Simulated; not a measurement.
Calculated with an electronic-structure code (gas phase, PBE0-D4/def2-TZVP geometries, no zero-point term in ΔE). CCSD(T)/CBS is the MP2 limit (def2-TZVPP, def2-QZVPP) plus CCSD(T) − MP2 in def2-TZVPP, frozen cores. This one scheme is used for every species. DFT in def2-TZVPP. HSE06 is defined as in plane-wave codes. def2 core potentials past Kr. For I outer-core shells are correlated without core-valence functions, which leaves a few kJ/mol of doubt a bond. Each species was taken in one conformer, which may not be the lowest.

`[CH3][Al]([Cl])[I]` + NH₃ → `[CH3][Al]([NH2])[Cl]` + HI  (ligand exchange at the Al–I bond)

CCSD(T)/CBS gives +62.6 kJ/mol.

Q: Another level gave +46.7 kJ/mol. Which?
A. CAM-B3LYP/def2-TZVPP
B. B97M-V/def2-TZVPP
C. r2SCAN-D4/def2-TZVPP
D. HSE06/def2-TZVPP

A: A. CAM-B3LYP 46.7, r2SCAN-D4 58.8, HSE06 63.6, B97M-V 52.1 kJ/mol.

Largest T1 diagnostic among the species: 0.009.

From r2SCAN to r2SCAN0 (25 % exact exchange), in def2-TZVPP and without D4, ΔE moves by +3.3 kJ/mol. At CCSD(T), def2-SVP lies −9.4 kJ/mol from the extrapolated value and def2-TZVPP −6.9 kJ/mol.

CCSD(T)/CBS has its own doubt, a few kJ/mol and more with outer-core shells, so smaller differences from it don't rank the levels.

Wall times of runs on species here (2 to 9 atoms): CCSD(T)/def2-SVP single point (4 runs), 0.35 to 7 s each; PBE0-D4/def2-TZVP vibrational analysis (4 runs), 3.6 s to 2.3 min each. They ran on 2 threads of AMD EPYC 7R13 (where recorded). Some hosts were shared, so the times are rough. The program was a development build.
